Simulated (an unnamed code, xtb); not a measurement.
One start, two levels: [WHF4]+, start shape: square pyramidal, F at the apex, trans F/F, F/H.

```xyz
6

W      0.0188    -0.0543    -0.0607
F      0.7066     1.4036     1.4740
F     -0.2391     1.2442    -1.8499
F     -2.1916     0.0176     0.1905
F     -0.0093    -1.9591     1.0904
H      1.7147    -0.6520    -0.8443
```
Charge +1, spin multiplicity 1.

With GFN2-xTB in xtb 6.7.1 the first stationary point (minimum) lies 78.7 kcal/mol below the start; the intended bonds are there, in a shape that is distorted square pyramidal, H at the apex; point group C4v.

Task: What does B3LYP (VWN5)/def2-TZVP with def2 ECPs, restricted as run in the unnamed code give from the same start?

Result: The same connectivity: the first stationary point (minimum) lies 210.6 kcal/mol below the start; the intended bonds are there, in a shape that is five-coordinate with largest angles of 159° and 129°, trans F/F; point group C2v.
Bond lengths (Å): W1–F2 1.791, W1–F3 1.809, W1–F4 1.791, W1–F5 1.809, W1–H6 1.683; angles (°): F2–W1–F3 94.6, F2–W1–F4 128.7, F2–W1–F5 94.6, F2–W1–H6 115.6, F3–W1–F4 94.6, F3–W1–F5 158.8, F3–W1–H6 79.4, F4–W1–F5 94.6, F4–W1–H6 115.6, F5–W1–H6 79.4. Spin–orbit coupling is left out, which matters for heavy atoms. Bonds are judged by distance (1.2 times the sum of covalent radii, 1.32 for bridging hydrogen, 1.5 where pieces are held stiffly; atoms across a flat four-ring of two O, N, S or halogen bridges, and doubly bridged s-block atoms, are not joined).
